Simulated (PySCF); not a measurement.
PySCF input for BBr2, SMILES Br[B-]Br (connectivity only; charge and spin as stated), charge -1, multiplicity 1, ωB97X/def2-TZVPD. Geometry optimised at B3LYP-D3(BJ)/def2-SVPD.

```python
import numpy as np
from pyscf import gto, scf, dft, lo
from pyscf.data import radii
from pyscf.prop.polarizability import rks as pol

mol = gto.M(
    atom='''
    B     0.00000000    0.00000000   -1.22622304
    Br    0.00000000    1.67616526    0.08758736
    Br    0.00000000   -1.67616526    0.08758736
    ''',
    basis='def2-TZVPD',
    charge=-1,
    spin=0,
    symmetry=True,
    max_memory=1600,
    verbose=4,
)
mf = dft.RKS(mol, xc='wb97x').density_fit(auxbasis='def2-universal-jkfit')
mf.grids.level = 3
mf.conv_tol = 1e-10
mf.max_cycle = 100
mf.kernel()
mf.analyze()

dm = mf.make_rdm1()
dma, dmb = (dm[0], dm[1]) if dm.ndim == 3 else (dm / 2, dm / 2)
S, Zs, sl = mol.intor('int1e_ovlp'), mol.atom_charges(), mol.aoslice_by_atom()[:, 2:]
def atom_sum(d, blocks=sl):
    return np.array([d[p0:p1].sum() for p0, p1 in blocks])
pop = {'Mulliken': (atom_sum(np.diag(dma @ S)), atom_sum(np.diag(dmb @ S)))}
for name, c in (('lowdin', lo.orth_ao(mol, 'lowdin', pre_orth_ao=None)), ('meta_lowdin', lo.orth_ao(mol, 'meta_lowdin'))):
    c = S @ c
    pop[name] = (atom_sum(np.diag(c.T @ dma @ c)), atom_sum(np.diag(c.T @ dmb @ c)))
orbo = mf.mo_coeff[:, mf.mo_occ > 0]
c = S @ lo.vec_lowdin(lo.iao.iao(mol, orbo), S)
ref = lo.iao.reference_mol(mol).aoslice_by_atom()[:, 2:]
pop['IAO'] = (atom_sum(np.diag(c.T @ dma @ c), ref), atom_sum(np.diag(c.T @ dmb @ c), ref))
for name, (a, b) in pop.items():
    print(name, 'charges', (Zs - a - b).round(4), 'spin', (a - b).round(4))
PS, RS = (dma + dmb) @ S, (dma - dmb) @ S
mayer = np.array([[(PS[a:b, c:d] * PS[c:d, a:b].T + RS[a:b, c:d] * RS[c:d, a:b].T).sum() for c, d in sl] for a, b in sl])
c = S @ lo.orth_ao(mol, 'lowdin', pre_orth_ao=None)
wa, wb = c.T @ dma @ c, c.T @ dmb @ c
wiberg = np.array([[2 * (wa[a:b, e:f]**2 + wb[a:b, e:f]**2).sum() for e, f in sl] for a, b in sl])
for i in range(mol.natm):
    for j in range(i):
        if max(mayer[i, j], wiberg[i, j]) > 0.1:
            print(f'bond order {mol.atom_symbol(j)}{j + 1}-{mol.atom_symbol(i)}{i + 1}: Mayer {mayer[i, j]:.3f}, Wiberg (Lowdin) {wiberg[i, j]:.3f}')
# multipoles about the centre of nuclear charge
Zn = np.array([gto.charge(mol.atom_pure_symbol(i)) for i in range(mol.natm)])
O = Zn @ mol.atom_coords() / Zn.sum()
R = mol.atom_coords() - O
with mol.with_common_orig(O):
    r, rr = mol.intor('int1e_r'), mol.intor('int1e_rr').reshape(3, 3, mol.nao, mol.nao)
dip = (Zs @ R - np.einsum('xij,ij->x', r, dma + dmb)) * 2.541746473
q2 = np.einsum('a,ax,ay->xy', Zs, R, R) - np.einsum('xyij,ij->xy', rr, dma + dmb)
quad = (1.5 * q2 - 0.5 * np.trace(q2) * np.eye(3)) * 1.3450342
print('dipole / D', dip.round(4), 'traceless quadrupole (Buckingham) / D A', quad.round(4))
# charges fitted to the electrostatic potential on shells of 1.4 to 2.0 van der Waals radii
rv = radii.VDW[Zn]
leb = dft.LebedevGrid.MakeAngularGrid(50)[:, :3]
pts = np.vstack([p for s in (1.4, 1.6, 1.8, 2.0) for i in range(mol.natm) for p in [mol.atom_coord(i) + s * rv[i] * leb]
                 for p in [p[(np.linalg.norm(p[:, None] - mol.atom_coords(), axis=2) >= s * rv - 1e-6).all(1)]]])
A = 1 / np.linalg.norm(pts[:, None] - mol.atom_coords(), axis=2)
V = A @ Zs - np.hstack([np.einsum('gij,ij->g', mol.intor('int1e_grids', grids=p), dma + dmb) for p in np.array_split(pts, 40)])
n = mol.natm
esp = np.linalg.solve(np.block([[A.T @ A, np.ones((n, 1))], [np.ones((1, n)), np.zeros((1, 1))]]), np.r_[A.T @ V, mol.charge])[:n]
print('ESP charges', esp.round(4))
p = pol.Polarizability(mf)
p.max_cycle_cphf = 60
try:
    alpha = p.polarizability()
except RuntimeError as err:
    print('polarisability failed:', err)
```

Log of the run:

```
PySCF version 2.14.0

[INPUT] verbose = 4
[INPUT] num. atoms = 3
[INPUT] num. electrons = 76
[INPUT] charge = -1
[INPUT] spin (= nelec alpha-beta = 2S) = 0
[INPUT] symmetry True subgroup None
[INPUT] Mole.unit = angstrom
[INPUT] Symbol           X                Y                Z      unit          X                Y                Z       unit  Magmom
[INPUT]  1 B      0.000000000000   0.000000000000  -1.226223040000 AA    0.000000000000   0.000000000000  -2.317225713232 Bohr   0.0
[INPUT]  2 Br     0.000000000000   1.676165260000   0.087587360000 AA    0.000000000000   3.167493280910   0.165516122374 Bohr   0.0
[INPUT]  3 Br     0.000000000000  -1.676165260000   0.087587360000 AA    0.000000000000  -3.167493280910   0.165516122374 Bohr   0.0

nuclear repulsion = 280.336772273122
point group symmetry = C2v
symmetry origin: [0. 0. 0.]
symmetry axis x: [-1. -0. -0.]
symmetry axis y: [0. 1. 0.]
symmetry axis z: [0. 0. 1.]
num. orbitals of irrep A1 = 55
num. orbitals of irrep A2 = 23
num. orbitals of irrep B1 = 27
num. orbitals of irrep B2 = 46
number of shells = 51
number of NR pGTOs = 276
number of NR cGTOs = 151
basis = def2-TZVPD
ecp = {}


******** <class 'pyscf.df.df_jk.DFSymAdaptedRKS'> ********
method = DFSymAdaptedRKS
initial guess = minao
damping factor = 0
level_shift factor = 0
DIIS = <class 'pyscf.scf.diis.CDIIS'>
diis_start_cycle = 1
diis_space = 8
diis_damp = 0
SCF conv_tol = 1e-10
SCF conv_tol_grad = None
SCF max_cycles = 100
direct_scf = False
XC library pyscf.dft.libxc version 7.1.2
    S. Lehtola, C. Steigemann, M. J. T. Oliveira, and M. A. L. Marques,  SoftwareX 7, 1–5 (2018)
XC functionals = wb97x
    J.-D. Chai and M. Head-Gordon,  J. Chem. Phys. 128, 084106 (2008)
radial grids:
    Treutler-Ahlrichs [JCP 102, 346 (1995); DOI:10.1063/1.469408] (M4) radial grids

becke partition: Becke, JCP 88, 2547 (1988); DOI:10.1063/1.454033
pruning grids: <function nwchem_prune>
grids dens level: 3
symmetrized grids: True
[...]
MO #56 (A1 #22), energy= 0.380424241129845 occ= 0
MO #57 (B2 #19), energy= 0.389060596222174 occ= 0
MO #58 (A1 #23), energy= 0.395608917774183 occ= 0
MO #59 (B1 #10), energy= 0.408820405474368 occ= 0
MO #60 (A1 #24), energy= 0.412408010996662 occ= 0
MO #61 (A1 #25), energy= 0.414670483621642 occ= 0
MO #62 (A2 #8), energy= 0.415611243721973 occ= 0
MO #63 (B2 #20), energy= 0.421630438274249 occ= 0
MO #64 (A2 #9), energy= 0.43794893281494 occ= 0
MO #65 (B1 #11), energy= 0.441116023128824 occ= 0
MO #66 (B2 #21), energy= 0.441213110886345 occ= 0
MO #67 (A1 #26), energy= 0.464303356980047 occ= 0
MO #68 (A1 #27), energy= 0.534179302924636 occ= 0
MO #69 (B2 #22), energy= 0.552154819654777 occ= 0
MO #70 (A1 #28), energy= 0.658085615108984 occ= 0
MO #71 (B1 #12), energy= 0.666591326636 occ= 0
MO #72 (A2 #10), energy= 0.668231943657754 occ= 0
MO #73 (B1 #13), energy= 0.701809490495495 occ= 0
MO #74 (A2 #11), energy= 0.702097005364992 occ= 0
MO #75 (A1 #29), energy= 0.706611499275976 occ= 0
MO #76 (B2 #23), energy= 0.723137583626305 occ= 0
MO #77 (B2 #24), energy= 0.731282650955768 occ= 0
MO #78 (A1 #30), energy= 0.738238375377739 occ= 0
MO #79 (B1 #14), energy= 0.739236299405867 occ= 0
MO #80 (A2 #12), energy= 0.748464118884947 occ= 0
MO #81 (B2 #25), energy= 0.750429668496698 occ= 0
MO #82 (A1 #31), energy= 0.777761322140613 occ= 0
MO #83 (B2 #26), energy= 0.821587523981367 occ= 0
MO #84 (A1 #32), energy= 0.850034944433229 occ= 0
MO #85 (B2 #27), energy= 0.859375766126484 occ= 0
MO #86 (B1 #15), energy= 0.895538066462268 occ= 0
MO #87 (A1 #33), energy= 0.905312604322592 occ= 0
MO #88 (A2 #13), energy= 0.948304173984454 occ= 0
MO #89 (B2 #28), energy= 1.0056204789915 occ= 0
MO #90 (A1 #34), energy= 1.00693832778434 occ= 0
MO #91 (A1 #35), energy= 1.22371729796692 occ= 0
MO #92 (B1 #16), energy= 1.27230917404844 occ= 0
MO #93 (A1 #36), energy= 1.28375409380647 occ= 0
MO #94 (B2 #29), energy= 1.31858736541709 occ= 0
MO #95 (A1 #37), energy= 1.55444205353676 occ= 0
MO #96 (B2 #30), energy= 1.57631116049292 occ= 0
MO #97 (B2 #31), energy= 1.62567416697546 occ= 0
MO #98 (A1 #38), energy= 1.6744257945156 occ= 0
MO #99 (B1 #17), energy= 1.67531622706701 occ= 0
MO #100 (A2 #14), energy= 1.67687167039808 occ= 0
MO #101 (B2 #32), energy= 1.71843613677278 occ= 0
MO #102 (B1 #18), energy= 1.74296584228867 occ= 0
MO #103 (A1 #39), energy= 1.74667455837209 occ= 0
MO #104 (B1 #19), energy= 1.77538252108687 occ= 0
MO #105 (A1 #40), energy= 1.7864403251309 occ= 0
MO #106 (B2 #33), energy= 1.80345001932125 occ= 0
MO #107 (A1 #41), energy= 1.80742658480804 occ= 0
MO #108 (A2 #15), energy= 1.80973847613344 occ= 0
MO #109 (B1 #20), energy= 1.81811721421855 occ= 0
MO #110 (B2 #34), energy= 1.82196268904592 occ= 0
MO #111 (A2 #16), energy= 1.82527556911807 occ= 0
MO #112 (A1 #42), energy= 1.83357692241127 occ= 0
MO #113 (A2 #17), energy= 1.85163846070748 occ= 0
MO #114 (B2 #35), energy= 1.86285080771977 occ= 0
MO #115 (B1 #21), energy= 1.88865251913786 occ= 0
MO #116 (A2 #18), energy= 1.90510290261828 occ= 0
MO #117 (A1 #43), energy= 1.99607186463566 occ= 0
MO #118 (B2 #36), energy= 2.02352004956336 occ= 0
MO #119 (B1 #22), energy= 2.03181869280256 occ= 0
MO #120 (A2 #19), energy= 2.03231808632485 occ= 0
MO #121 (B2 #37), energy= 2.03552131578783 occ= 0
MO #122 (A1 #44), energy= 2.05393026884242 occ= 0
MO #123 (B2 #38), energy= 2.0718849604035 occ= 0
MO #124 (A1 #45), energy= 2.09149250391541 occ= 0
MO #125 (B1 #23), energy= 2.15380792565837 occ= 0
MO #126 (A1 #46), energy= 2.1539355245684 occ= 0
MO #127 (B2 #39), energy= 2.15400698630871 occ= 0
MO #128 (A2 #20), energy= 2.22307617122666 occ= 0
MO #129 (A1 #47), energy= 2.25106566394478 occ= 0
MO #130 (B1 #24), energy= 2.25941168973866 occ= 0
MO #131 (A1 #48), energy= 2.41650695448586 occ= 0
MO #132 (B2 #40), energy= 2.45744703495546 occ= 0
MO #133 (B1 #25), energy= 2.51146677620168 occ= 0
MO #134 (A2 #21), energy= 2.58999970103525 occ= 0
MO #135 (A1 #49), energy= 2.63190505962656 occ= 0
MO #136 (B2 #41), energy= 2.67130415952606 occ= 0
MO #137 (B2 #42), energy= 3.09888320218956 occ= 0
MO #138 (A1 #50), energy= 3.19030322434867 occ= 0
MO #139 (B1 #26), energy= 4.4147526371793 occ= 0
MO #140 (A1 #51), energy= 4.42938354225243 occ= 0
MO #141 (B2 #43), energy= 4.44393105117346 occ= 0
MO #142 (B1 #27), energy= 4.45150093622149 occ= 0
MO #143 (A2 #22), energy= 4.45246395660731 occ= 0
MO #144 (A1 #52), energy= 4.48755871644776 occ= 0
MO #145 (A2 #23), energy= 4.49083239263749 occ= 0
MO #146 (B2 #44), energy= 4.50258432390976 occ= 0
MO #147 (A1 #53), energy= 4.64753942987208 occ= 0
MO #148 (B2 #45), energy= 4.65043318337884 occ= 0
MO #149 (A1 #54), energy= 7.86189743941196 occ= 0
MO #150 (B2 #46), energy= 7.88883892310603 occ= 0
MO #151 (A1 #55), energy= 13.8437667707281 occ= 0
 ** Mulliken pop on meta-lowdin orthogonal AOs  **
 ** Mulliken pop  **
pop of  0 B 1s            1.99987
pop of  0 B 2s            1.69275
pop of  0 B 3s            0.02697
pop of  0 B 4s            0.00260
pop of  0 B 5s            0.00279
pop of  0 B 6s            0.00223
pop of  0 B 2px           0.18216
pop of  0 B 2py           0.50606
pop of  0 B 2pz           0.85817
pop of  0 B 3px           0.00006
pop of  0 B 3py           0.00526
pop of  0 B 3pz           0.00710
pop of  0 B 4px           0.00003
pop of  0 B 4py           0.00027
pop of  0 B 4pz           0.00170
pop of  0 B 3dxy          0.00191
pop of  0 B 3dyz          0.00564
pop of  0 B 3dz^2         0.00387
pop of  0 B 3dxz          0.00218
pop of  0 B 3dx2-y2       0.00303
pop of  0 B 4dxy          0.00007
pop of  0 B 4dyz          0.00005
pop of  0 B 4dz^2         0.00008
pop of  0 B 4dxz          0.00009
pop of  0 B 4dx2-y2       0.00036
pop of  0 B 5dxy          0.00047
pop of  0 B 5dyz          0.00018
pop of  0 B 5dz^2         0.00220
pop of  0 B 5dxz          0.00005
pop of  0 B 5dx2-y2       0.00147
pop of  0 B 4f-3          0.00011
pop of  0 B 4f-2          0.00008
pop of  0 B 4f-1          0.00007
pop of  0 B 4f+0          0.00011
pop of  0 B 4f+1          0.00003
pop of  0 B 4f+2          0.00065
pop of  0 B 4f+3          0.00008
pop of  1 Br 1s           1.99997
pop of  1 Br 2s           1.99928
pop of  1 Br 3s           1.99846
pop of  1 Br 4s           1.91354
pop of  1 Br 5s           0.00740
pop of  1 Br 6s           0.00502
pop of  1 Br 7s           0.00289
pop of  1 Br 2px          1.99998
pop of  1 Br 2py          1.99998
pop of  1 Br 2pz          1.99998
pop of  1 Br 3px          1.99977
pop of  1 Br 3py          1.99974
pop of  1 Br 3pz          1.99976
pop of  1 Br 4px          1.90310
pop of  1 Br 4py          1.68629
pop of  1 Br 4pz          1.80808
pop of  1 Br 5px          0.00214
pop of  1 Br 5py          0.00268
pop of  1 Br 5pz          0.00223
pop of  1 Br 6px          0.00016
pop of  1 Br 6py          0.00081
pop of  1 Br 6pz          0.00060
pop of  1 Br 7px          0.00010
pop of  1 Br 7py          0.00113
pop of  1 Br 7pz          0.00078
pop of  1 Br 3dxy         1.99992
pop of  1 Br 3dyz         1.99991
pop of  1 Br 3dz^2        1.99993
pop of  1 Br 3dxz         1.99993
pop of  1 Br 3dx2-y2      1.99992
pop of  1 Br 4dxy         0.00049
pop of  1 Br 4dyz         0.00376
pop of  1 Br 4dz^2        0.00117
pop of  1 Br 4dxz         0.00025
pop of  1 Br 4dx2-y2      0.00160
pop of  1 Br 5dxy         0.00004
pop of  1 Br 5dyz         0.00018
pop of  1 Br 5dz^2        0.00036
pop of  1 Br 5dxz         0.00002
pop of  1 Br 5dx2-y2      0.00019
pop of  1 Br 6dxy         0.00016
pop of  1 Br 6dyz         0.00041
pop of  1 Br 6dz^2        0.00059
pop of  1 Br 6dxz         0.00005
pop of  1 Br 6dx2-y2      0.00012
pop of  1 Br 7dxy         0.00008
pop of  1 Br 7dyz         0.00021
pop of  1 Br 7dz^2        0.00028
pop of  1 Br 7dxz         0.00002
pop of  1 Br 7dx2-y2      0.00004
pop of  1 Br 4f-3         0.00014
pop of  1 Br 4f-2         0.00011
pop of  1 Br 4f-1         0.00023
pop of  1 Br 4f+0         0.00014
pop of  1 Br 4f+1         0.00000
pop of  1 Br 4f+2         0.00038
pop of  1 Br 4f+3         0.00006
pop of  2 Br 1s           1.99997
pop of  2 Br 2s           1.99928
pop of  2 Br 3s           1.99846
pop of  2 Br 4s           1.91354
pop of  2 Br 5s           0.00740
pop of  2 Br 6s           0.00502
pop of  2 Br 7s           0.00289
pop of  2 Br 2px          1.99998
pop of  2 Br 2py          1.99998
pop of  2 Br 2pz          1.99998
pop of  2 Br 3px          1.99977
pop of  2 Br 3py          1.99974
pop of  2 Br 3pz          1.99976
pop of  2 Br 4px          1.90310
pop of  2 Br 4py          1.68629
pop of  2 Br 4pz          1.80808
pop of  2 Br 5px          0.00214
pop of  2 Br 5py          0.00268
pop of  2 Br 5pz          0.00223
pop of  2 Br 6px          0.00016
pop of  2 Br 6py          0.00081
pop of  2 Br 6pz          0.00060
pop of  2 Br 7px          0.00010
pop of  2 Br 7py          0.00113
pop of  2 Br 7pz          0.00078
pop of  2 Br 3dxy         1.99992
pop of  2 Br 3dyz         1.99991
pop of  2 Br 3dz^2        1.99993
pop of  2 Br 3dxz         1.99993
pop of  2 Br 3dx2-y2      1.99992
pop of  2 Br 4dxy         0.00049
pop of  2 Br 4dyz         0.00376
pop of  2 Br 4dz^2        0.00117
pop of  2 Br 4dxz         0.00025
pop of  2 Br 4dx2-y2      0.00160
pop of  2 Br 5dxy         0.00004
pop of  2 Br 5dyz         0.00018
pop of  2 Br 5dz^2        0.00036
pop of  2 Br 5dxz         0.00002
pop of  2 Br 5dx2-y2      0.00019
pop of  2 Br 6dxy         0.00016
pop of  2 Br 6dyz         0.00041
pop of  2 Br 6dz^2        0.00059
pop of  2 Br 6dxz         0.00005
pop of  2 Br 6dx2-y2      0.00012
pop of  2 Br 7dxy         0.00008
pop of  2 Br 7dyz         0.00021
pop of  2 Br 7dz^2        0.00028
pop of  2 Br 7dxz         0.00002
pop of  2 Br 7dx2-y2      0.00004
pop of  2 Br 4f-3         0.00014
pop of  2 Br 4f-2         0.00011
pop of  2 Br 4f-1         0.00023
pop of  2 Br 4f+0         0.00014
pop of  2 Br 4f+1         0.00000
pop of  2 Br 4f+2         0.00038
pop of  2 Br 4f+3         0.00006
 [note: PySCF takes these on meta-Lowdin orbitals]
 ** Mulliken atomic charges  **
charge of    0B =     -0.31080
charge of    1Br =     -0.34460
charge of    2Br =     -0.34460

WARN: System has nonzero charge -1; the dipole moment is origin-dependent.
Location of origin: [0. 0. 0.]

Dipole moment(X, Y, Z, Debye):  0.00000,  0.00000,  2.66358
Mulliken charges [-0.397  -0.3015 -0.3015] spin [0. 0. 0.]
lowdin charges [-1.1084  0.0542  0.0542] spin [0. 0. 0.]
meta_lowdin charges [-0.3108 -0.3446 -0.3446] spin [0. 0. 0.]
IAO charges [-0.3826 -0.3087 -0.3087] spin [0. 0. 0.]
bond order B1-Br2: Mayer 0.832, Wiberg (Lowdin) 2.296
bond order B1-Br3: Mayer 0.832, Wiberg (Lowdin) 2.296
bond order Br2-Br3: Mayer -0.010, Wiberg (Lowdin) 0.508
dipole / D [0.     0.     2.6636] traceless quadrupole (Buckingham) / D A [[10.967  0.     0.   ]
 [ 0.    -7.893  0.   ]
 [ 0.     0.    -3.074]]
ESP charges [-0.4544 -0.2728 -0.2728]
Isotropic polarizability 93.3044238916
Polarizability anisotropy 39.1512108025
```

The run converged.

Cost: about 22 core-seconds (a rough figure).
